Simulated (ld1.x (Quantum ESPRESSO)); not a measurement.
# Configuration tests for U (Z = 92) (ultrasoft)

ld1.x (Quantum ESPRESSO) 7.5 input, shortened:

```
&input
   title='U', zed=92., rel=0, dft='PBESOL', iswitch=3,
   config='[Rn] 5f2.5 6d1.5 7s2 7p0'
 /
 &inputp
   pseudotype=3, tm=.true., lloc=-2, rcloc=2.95,
   nlcc=.true., new_core_ps=.true.,
   which_augfun='PSQ', rmatch_augfun=1.60
 /
8
6S  1  0   2.00   0.00  2.10  2.40  0.0
7S  2  0   2.00   0.00  2.10  2.40  0.0
6P  2  1   6.00   0.00  2.40  2.60  0.0
7P  3  1   0.00   0.00  2.40  2.60  0.0
6D  3  2   1.50   0.00  3.55  3.95  0.0
6D  3  2   0.00   0.10  3.55  3.95  0.0
5F  4  3   2.50   0.00  1.55  1.70  0.0
5F  4  3   0.00  -0.25  1.55  1.70  0.0
 &test
   configts(1)='5f2.5 6s2 6p6 6d1.5 7s2 7p0'
 /
```

Energies are relative to the spin-unpolarised reference configuration 5f2.5 6s2 6p6 6d1.5 7s2 7p0; without spin polarisation the order of configurations can differ from experiment. The frozen-core shift is the all-electron ΔE with the core orbitals held at their reference shape minus the fully relaxed ΔE.

```json
{"valence configuration": "5f3 6s2 6p6 6d1 7s2 7p0", "charge": "0", "ΔE all-electron (eV)": "-3.393", "error AE − PS (meV)": "-81", "frozen-core shift (meV)": "+26"}
{"valence configuration": "5f3 6s2 6p6 6d1 7s1 7p0", "charge": "+1", "ΔE all-electron (eV)": "2.240", "error AE − PS (meV)": "-63", "frozen-core shift (meV)": "+25"}
{"valence configuration": "5f3 6s2 6p6 6d1 7s0 7p0", "charge": "+2", "ΔE all-electron (eV)": "12.453", "error AE − PS (meV)": "-55", "frozen-core shift (meV)": "+23"}
{"valence configuration": "5f4 6s2 6p6 6d0 7s1 7p0", "charge": "+1", "ΔE all-electron (eV)": "-2.830", "error AE − PS (meV)": "-929", "frozen-core shift (meV)": "+190"}
{"valence configuration": "5f3 6s1 6p6 6d1 7s2 7p0", "charge": "+1", "ΔE all-electron (eV)": "37.344", "error AE − PS (meV)": "-51", "frozen-core shift (meV)": "+8.7"}
{"valence configuration": "5f3 6s2 6p6 6d0 7s2 7p0", "charge": "+1", "ΔE all-electron (eV)": "3.680", "error AE − PS (meV)": "-1826", "frozen-core shift (meV)": "+27"}
```

Question: What are ΔE and the potential's error for 5f3 6s2 6p6 6d1 7s0 7p2?

Answer: ΔE = 0.802 eV all-electron; the error (AE − PS) is -68 meV.

These tests converged, but a pseudo level misses the all-electron one widely, so the file describes the atom poorly there or has found another state: 5f4 6s2 6p6 6d0 7s1 7p0: empty 6d by 2.1 eV (a node warning on the way); 5f3 6s2 6p6 6d0 7s2 7p0: empty 6d by 3.2 eV (a node warning on the way).

The run behind this took 5.6 s of wall time on one thread (processor not recorded).
